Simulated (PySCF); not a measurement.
Isomers of C3H6O2Si.

All values: PBE0/6-31G (PySCF) at PBE0-D3(BJ)/def2-SVP geometries, gas phase, one conformer each.

(1) Rank by HOMO–LUMO gap, lowest first.
A. `[O:1]=[C:2]1[CH2:3][O:4][CH2:5][SiH2:6]1` with O1–C2–C3–O4 167°, C2–C3–O4–C5 47°, C3–O4–C5–Si6 -52°, O4–C5–Si6–C2 33°
B. `[CH:1]1=[CH:2][O:3][SiH2:4][O:5][CH2:6]1` with C1–C2–O3–Si4 8°, C2–O3–Si4–O5 -22°, O3–Si4–O5–C6 33°, Si4–O5–C6–C1 -26°
C. `[O:1]=[C:2]1[O:3][CH2:4][CH2:5][SiH2:6]1` with O1–C2–O3–C4 174°, C2–O3–C4–C5 31°, O3–C4–C5–Si6 -36°, C4–C5–Si6–C2 25°

(2) Rank by the highest IAO charge on any atom, highest value first.
A. `[CH2:1]=[CH:2][SiH2:3][C:4](=[O:5])[OH:6]` with C1–C2–Si3–C4 128°, C2–Si3–C4–O5 17°, Si3–C4–O6–H -178°
B. `[O:1]=[C:2]1[O:3][CH2:4][CH2:5][SiH2:6]1` with O1–C2–O3–C4 174°, C2–O3–C4–C5 31°, O3–C4–C5–Si6 -36°, C4–C5–Si6–C2 25°
C. `[O:1]=[C:2]1[CH2:3][O:4][CH2:5][SiH2:6]1` with O1–C2–C3–O4 167°, C2–C3–O4–C5 47°, C3–O4–C5–Si6 -52°, O4–C5–Si6–C2 33°
D. `[CH:1]1=[CH:2][O:3][SiH2:4][O:5][CH2:6]1` with C1–C2–O3–Si4 8°, C2–O3–Si4–O5 -22°, O3–Si4–O5–C6 33°, Si4–O5–C6–C1 -26°

(3) Rank by the lowest Hirshfeld charge on any atom, lowest value first.
A. `[CH:1]1=[CH:2][O:3][SiH2:4][O:5][CH2:6]1` with C1–C2–O3–Si4 8°, C2–O3–Si4–O5 -22°, O3–Si4–O5–C6 33°, Si4–O5–C6–C1 -26°
B. `[O:1]=[C:2]1[O:3][CH2:4][CH2:5][SiH2:6]1` with O1–C2–O3–C4 174°, C2–O3–C4–C5 31°, O3–C4–C5–Si6 -36°, C4–C5–Si6–C2 25°
C. `[O:1]=[C:2]1[CH2:3][O:4][CH2:5][SiH2:6]1` with O1–C2–C3–O4 167°, C2–C3–O4–C5 47°, C3–O4–C5–Si6 -52°, O4–C5–Si6–C2 33°
D. `[CH2:1]=[CH:2][SiH2:3][C:4](=[O:5])[OH:6]` with C1–C2–Si3–C4 128°, C2–Si3–C4–O5 17°, Si3–C4–O6–H -178°

Answers

(1) A (5.27 eV), C (6.83 eV), B (7.19 eV).

(2) D (+1.043 e), A (+0.588 e), B (+0.535 e), C (+0.501 e).

(3) A (-0.273 e), D (-0.262 e), B (-0.247 e), C (-0.218 e).

All values together:

| SMILES | μ (D) | HOMO (eV) | LUMO (eV) | lowest IAO charge (e) | highest IAO charge (e) | lowest Hirshfeld charge (e) | highest Hirshfeld charge (e) |
| --- | --- | --- | --- | --- | --- | --- | --- |
| O=C1OCC[SiH2]1 | 4.97 | -7.19 | -0.36 | -0.548 (C) | +0.535 (Si) | -0.247 (O) | +0.304 (Si) |
| C=C[SiH2]C(=O)O | 0.81 | -7.64 | -0.47 | -0.451 (O) | +0.588 (Si) | -0.262 (O) | +0.308 (Si) |
| C1=CO[SiH2]OC1 | 1.31 | -6.54 | 0.65 | -0.606 (O) | +1.043 (Si) | -0.273 (O) | +0.487 (Si) |
| O=C1COC[SiH2]1 | 2.33 | -6.49 | -1.22 | -0.357 (O) | +0.501 (Si) | -0.218 (O) | +0.277 (Si) |

Conformers: `[O:1]=[C:2]1[O:3][CH2:4][CH2:5][SiH2:6]1` with O1–C2–O3–C4 174°, C2–O3–C4–C5 31°, O3–C4–C5–Si6 -36°, C4–C5–Si6–C2 25°; `[CH2:1]=[CH:2][SiH2:3][C:4](=[O:5])[OH:6]` with C1–C2–Si3–C4 128°, C2–Si3–C4–O5 17°, Si3–C4–O6–H -178°; `[CH:1]1=[CH:2][O:3][SiH2:4][O:5][CH2:6]1` with C1–C2–O3–Si4 8°, C2–O3–Si4–O5 -22°, O3–Si4–O5–C6 33°, Si4–O5–C6–C1 -26°; `[O:1]=[C:2]1[CH2:3][O:4][CH2:5][SiH2:6]1` with O1–C2–C3–O4 167°, C2–C3–O4–C5 47°, C3–O4–C5–Si6 -52°, O4–C5–Si6–C2 33°.

Run times: 4 timed runs behind this (PBE0/6-31G NMR shielding; inputs of 12 atoms) took 4.8 to 9.7 s of wall time each, on one thread of various Arm Neoverse processors. The hosts were shared with other jobs.
